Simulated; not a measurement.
Total energies of NbS(OMe)3 (C3H9NbO3S) from the program at PBE-D4/def2-TZVPD, gas phase (1 Eh = 27.2114 eV = 2625.5 kJ/mol). The reference geometry is relaxed at PBE-D4/def2-SVP.

| state | geometry | energy (Eh) |
| --- | --- | --- |
| charge 0 singlet | reference | -800.41244 |
| charge -1 doublet | reference | -800.40138 |
| free Nb atom (sextet) | – | -56.83927 |
| free S atom (triplet) | – | -397.93910 |
| free O atom (triplet) | – | -75.01069 |
| free C atom (triplet) | – | -37.79605 |
| free H atom (doublet) | – | -0.49962 |

In the def2 sets Nb takes a core potential; there is no spin–orbit coupling.

Q: Work out the vertical electron affinity, to the doublet.

A: E(charge 0 singlet) − E(charge -1 doublet) = -800.41244 − (-800.40138) = -0.01106 Eh = -0.30 eV; negative, so the extra electron isn't bound.

Q: What is the binding energy per atom against free atoms?

A: Atoms: 1 × (-56.83927) + 1 × (-397.93910) + 3 × (-75.01069) + 3 × (-37.79605) + 9 × (-0.49962) = -797.69517 Eh. Binding: -797.69517 − (-800.41244) = 2.71727 Eh = 73.94 eV, or 4.35 eV for each of 17 atoms (no zero-point energy, no counterpoise term).

At PBE-D4/def2-TZVPD the highest occupied level of the charge -1 doublet lies above zero (up to 2.30 eV). By energy differences it is unbound by 0.30 eV (vertical, to the charge 0 singlet, at PBE-D4/def2-TZVPD) and held by the finite basis. At PBE-D4/def2-TZVPD the gap within one spin of the charge -1 doublet nearly closes, so an electron or hole may be smeared out by delocalisation error.

Cost: of two timed runs behind this (PBE-D4/def2-TZVPD single point; inputs of 17 atoms), the shorter took 4.8 s of wall time and the longer 20 s, on one NVIDIA H100 GPU, with 2 threads of AMD EPYC 7R13. Launch command: `dft run in.yaml --threads 2 --pin off --events-out ev --progress --plain --max-ram 32768MiB --backend cuda --devices 0, --max-vram 18GiB`. The hosts and some GPUs were shared, and the program was a development build.
